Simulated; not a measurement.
Reactions of CH$_{4}$OSSi, SMILES `SC1O[SiH2]1`.

Gas-phase electronic energies from the program, PBE0-D4/def2-TZVP geometries. CCSD(T)/CBS adds triple-zeta CCSD(T) − MP2 to the extrapolated MP2 energy (def2 sets, frozen cores). This one scheme is used for every species, atoms too. DFT in def2-TZVPP. B3LYP here is the variant with VWN-RPA as its local correlation; programs differ in this. No spin–orbit coupling; open shells (•) take unrestricted orbitals. Spin–orbit coupling would lower the free atoms: a little for C, O, S, Si. Bonds to Se are less sure, by a few kJ/mol each and by 10 to 20 or more in all where they break to atoms, as the def2 sets lack core-valence functions. Scalar relativity is left out up to krypton. Each species was taken in one conformer, which may not be the lowest.

```tsv
reaction	MP2/CBS(def2) (kcal/mol)	ωB97M-V (kcal/mol)	B3LYP-D4 (kcal/mol)	CCSD/CBS(def2) (kcal/mol)	CCSD(T)/CBS(def2) (kcal/mol)
`SC1O[SiH2]1` → `O[SiH]1CS1`	-54.9	-51.5	-50.0	-53.0	-52.6
`SC1O[SiH2]1` + SiH₄ → `[SiH3]C1O[SiH2]1` + H₂S	-8.2	-8.2	-7.7	-8.9	-8.6
`SC1O[SiH2]1` → `O=CS[SiH3]`	-20.4	-21.7	-24.8	-21.0	-21.5
`SC1O[SiH2]1` → `O[SiH2]C=S`	-29.3	-27.5	-29.4	-30.3	-30.2
`SC1O[SiH2]1` → `CS[Si]O`	-47.0	-48.9	-48.8	-48.3	-47.9
`SC1O[SiH2]1` → `C1O[SiH2]S1`	-39.1	-38.1	-36.9	-39.4	-38.5
`SC1O[SiH2]1` → `OC1[SiH2]S1`	-7.1	-6.3	-6.1	-6.4	-6.7
`SC1O[SiH2]1` + H₂Se → `[SeH]C1O[SiH2]1` + H₂S	-0.2	0.8	0.4	0.2	0.1
`SC1O[SiH2]1` → C• + 4 H• + O• + S• + Si•	662.0	651.1	644.0	635.0	648.0
`SC1O[SiH2]1` → `S[SiH]1CO1`	-24.7	-24.3	-23.7	-24.7	-24.4
```

Largest T1 diagnostic: 0.017, for `O=CS[SiH3]`.

Wall-clock times of runs on species here (3 to 10 atoms): PBE0-D4/def2-TZVPP single point (13 runs), 0.25 to 3.6 s each on 2 to 4 threads; B97M-V/def2-TZVPP single point (11 runs), 0.55 to 12 s each on 2 threads; PBE0-D4/def2-TZVP relaxation (13 runs), 0.6 to 48 s each on 2 to 4 threads; PBE0-D4/def2-TZVP vibrational analysis (11 runs), 2.9 s to 2.2 min each on 2 threads. They ran on various AMD EPYC and Arm Neoverse processors (where recorded). Some hosts were shared with other jobs. The program was a development build.
